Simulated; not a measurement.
Values are calculated unless marked as measured or tabulated.
Orbital eigenvalues (eV) of the californium ion Cf+, [Rn] 5f10 7s1, at several levels of relativity; Dirac values are averaged over j with weights 2j + 1. Spin-unpolarised spherical Kohn-Sham, PBE, point nucleus unless stated (finite: rms radius 5.8435 fm), a radial shooting solver on a logarithmic mesh with Libxc functionals. A level marked "c x" has the speed of light scaled by that factor and shares open shells by 2j + 1; other Dirac levels either fill j = l - 1/2 first or share by 2j + 1.

shell  non-rel.  Dirac, 2j+1 shares, finite nucleus  Dirac, c x 0.85  Dirac, c x 10  change of magnitude, last against first (%)
3d      -4307.7                             -4281.6          -4251.8        -4307.7                                        0.00
4s      -1349.3                             -1762.5          -2057.8        -1352.3                                        +0.22
4p      -1206.1                             -1361.1          -1456.5        -1207.3                                        +0.10
4d      -938.18                             -928.83          -919.89        -938.14                                        0.00
4f      -564.33                             -518.86          -497.65        -563.92                                        -0.07
5s      -296.54                             -405.79          -485.30        -297.30                                        +0.26
5p      -238.82                             -276.05          -299.99        -239.10                                        +0.12
5d      -136.70                             -132.43          -130.12        -136.67                                        -0.03
6s      -43.729                             -62.409          -78.631        -43.843                                        +0.26
6p      -28.207                             -32.177          -36.036        -28.228                                        +0.07
5f      -17.994                             -10.546          -8.0535        -17.917                                        -0.43
7s      -7.7673                             -9.3472          -10.939        -7.7764                                        +0.12

Cost: 4 timed runs behind this took 0.19 to 0.31 s of wall time each, on one thread (processor not recorded).
